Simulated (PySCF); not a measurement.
# Calculated NMR data

Level of theory: shieldings: GIAO PBE0/pcSseg-1, GFN2-xTB structure, in PySCF 2.14.0 with density-fitted response routines (one conformer, no relativistic terms, no solvent, fast rotation and ring inversion assumed for equivalent nuclei).

Shifts are taken against calculated references (same method and geometry level): TMS for 1H and 13C. Splittings of carbon signals by F and P are missing where no couplings were computed. Where no couplings were computed, multiplicities follow the n + 1 count of equivalent neighbours, and m marks all less simple cases (inequivalent or close neighbours, rings, F or P nearby). Acid and N–H amide carbonyl carbons lie up to 10 ppm further downfield in solution (hydrogen bonding). Shifts are as computed. Against solution values, carbons near 30 ppm lie about +3 ppm off and those near 130 ppm about +5 ppm; carbons on Cl a further +6 ppm. Of 1309 compounds with measured shifts, 239 miss one by over three times the rms of a fit or turn the order of signals round; such compounds aren't used in these exercises. Carbons bonded to Cl come out too deshielded. OH and NH positions are gas-phase values without hydrogen bonding to other molecules.

**1.** `C/C(F)=C/C(F)(F)[SiH2]F`, C4H6F4Si. 1H NMR (600 MHz, computed): δ 5.33 (m, 1H), 5.13 (m, 2H), 2.18 (m, 3H). 13C{1H} NMR (computed): δ 174.6, 129.7, 113.9, 20.8.

**2.** `InChI=1S/C4H7FO3Si/c1-3(5)9(2-6)4(7)8/h2-3,9H,1H3,(H,7,8)/t3-,9-/m0/s1`. 1H NMR (600 MHz, computed): δ 12.28 (m, 1H), 6.74 (br s, 1H), 5.44 (m, 1H), 4.59 (m, 1H), 1.71 (m, 3H). 13C{1H} NMR (computed): δ 239.8 (CH), 180.5 (C), 90.1 (CH), 22.0 (CH3).

**3.** `InChI=1S/C4H8O3Si2/c1-3-8-7-9(5,6)4-2/h2-3,5-6H,1,8H2`. 1H NMR (600 MHz, computed): δ 6.60 (m, 1H), 6.48 (m, 1H), 5.96 (m, 1H), 5.41 (d, 2H), 2.24 (br s, 2H), 1.60 (s, 1H). 13C{1H} NMR (computed): δ 146.3 (CH), 141.9 (CH2), 95.6 (CH), 88.1 (C).

**4.** `[SiH3]C/C=C/CCCl`, C5H11ClSi. 1H NMR (600 MHz, computed): δ 5.94 (m, 1H), 5.47 (m, 1H), 3.81 (t, 3H), 3.37 (t, 2H), 2.45 (m, 2H), 1.73 (m, 2H). 13C{1H} NMR (computed): δ 138.8 (CH), 132.3 (CH), 49.7 (CH2), 43.6 (CH2), 18.9 (CH2).

Time and hardware: 4 timed runs behind this (PBE0/pcSseg-1 NMR shielding; inputs of 15 to 18 atoms) took 53 to 66 s of wall time each, on one thread of Arm Neoverse N1 or Arm Neoverse V1. The hosts were shared with other jobs, which can slow a run.
